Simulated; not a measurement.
Values are calculated unless marked as measured or tabulated.
Bh12+, configuration [Rn] 5f9. Level of theory: scalar-relativistic Kohn-Sham, SCAN, spin-polarised, spherical densities, finite nucleus; open shells are filled with parallel spins first (spin-orbit coupling, left out, can overturn this in heavy ions); meta-GGA in the generalised Kohn-Sham scheme; Fermi nuclear charge, rms radius 5.97 fm (estimated from 0.836 A^(1/3) + 0.57 fm) (a radial shooting solver on a logarithmic mesh with Libxc functionals). Some entries of the table are withheld. Estimate them.

| orbital | occ. | eigenvalue (eV) | <r> (bohr) |
|---|---|---|---|
| 1s down | 1 | -170257.0 | 0.01069 |
| 1s up | 1 | -170257.0 | 0.01069 |
| 2s up | 1 | -34123.28 | 0.04481 |
| 2s down | 1 | -34123.18 | 0.04481 |
| 2p up | 3 | -26492.29 | 0.04411 |
| 2p down | 3 | -26492.18 | 0.04411 |
| 3s up | 1 | -9210.943 | 0.1164 |
| 3s down | 1 | -9209.934 | 0.1164 |
| 3p up | 3 | -7154.661 | 0.1246 |
| 3p down | 3 | -7153.425 | 0.1246 |
| 3d up | 5 | -5777.169 | 0.1146 |
| 3d down | 5 | -5775.985 | 0.1146 |
| 4s up | 1 | -2730.666 | 0.2487 |
| 4s down | 1 | -2729.805 | 0.2488 |
| 4p up | 3 | -2062.008 | 0.2753 |
| 4p down | 3 | -2061.269 | 0.2752 |
| 4d up | 5 | -1534.688 | 0.2843 |
| 4d down | 5 | -1533.753 | 0.2842 |
| 4f up | 7 | -1028.577 | 0.2716 |
| 4f down | 7 | -1027.078 | 0.2716 |
| 5s up | 1 | -839.8814 | 0.4955 |
| 5s down | 1 | -834.7732 | 0.4943 |
| 5p up | 3 | -619.7840 | 0.5638 |
| 5p down | 3 | -613.6007 | 0.5633 |
| 5d up | 5 | -428.7847 | 0.6331 |
| 5d down | 5 | -422.7006 | 0.6344 |
| 6s up | 1 | -295.6444 | 0.9806 |
| 6s down | 1 | -294.6278 | 0.9866 |
| 5f up | 7 | (1) | (2) |
| 5f down | 2 | (3) | (4) |
| 6p up | 3 | -229.7019 | 1.150 |
| 6p down | 3 | -228.9343 | 1.151 |

Answer. 
(1) 5f up eigenvalue (eV): -249.3199
(2) 5f up <r> (bohr): 0.7475
(3) 5f down eigenvalue (eV): -243.9991
(4) 5f down <r> (bohr): 0.7523

The calculation behind this took 0.34 s of wall time on one thread (processor not recorded).
